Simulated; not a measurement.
Values are calculated unless marked as measured or tabulated.
All-electron atom: Th58+ in [Ar] 3d10 4s2 4p1 6d1 (not the ground configuration).

Level of theory: Dirac Kohn-Sham, PBE, spin-unpolarised, spherical densities, finite nucleus; open shells are shared between the two j in proportion to 2j + 1; Fermi nuclear charge, rms radius 5.7848 fm (a radial shooting solver on a logarithmic mesh with Libxc functionals).

Energy parts (eV):
total: -644458.19
kinetic: 793127.64
electron-nucleus: -1536361.18
Hartree: 107550.96
exchange-correlation: -8775.60

Orbitals (lengths in bohr, moments of r in powers of bohr; r(max) is where P^2 peaks):
orbital      occ.  eigenvalue (eV)      <r^2>    r(max)  small-component weight
1s1/2           2        -113165.7  0.0002787  0.008452                1.21e-01
2s1/2           2        -23753.24   0.004103   0.05016                2.85e-02
2p1/2           2        -23048.78   0.002836   0.03597                2.86e-02
2p3/2           4        -19600.51   0.003992   0.04462                2.44e-02
3s1/2           2        -8350.147    0.02567    0.1402                1.01e-02
3p1/2           2        -8036.706    0.02300    0.1298                1.00e-02
3p3/2           4        -7212.676    0.02854    0.1464                8.88e-03
3d3/2           4        -6723.633    0.02127    0.1124                8.70e-03
3d5/2           6        -6551.454    0.02272    0.1168                8.41e-03
4s1/2           2        -4097.456    0.09857    0.2942                4.64e-03
4p1/2    0.333333        -3959.451    0.09562    0.2879                4.57e-03
4p3/2    0.666667        -3672.407     0.1114    0.3134                4.20e-03
6d3/2         0.4        -1442.782     0.6841    0.8455                1.56e-03
6d5/2         0.6        -1426.635     0.7001    0.8559                1.54e-03

The highest occupied level is 6d5/2 at -1426.6 eV. Summed over all electrons, <r^2> = 1.460 bohr^2, which gives a Langevin (diamagnetic) susceptibility term of -1.16 x 10^-6 cm^3/mol. The density falls to 0.001 e/bohr^3 at r = 1.45 bohr. The electron density at the nucleus is 5.224e+06 e/bohr^3.

Cost: the calculation behind this took 0.11 s of wall time on one thread (processor not recorded).
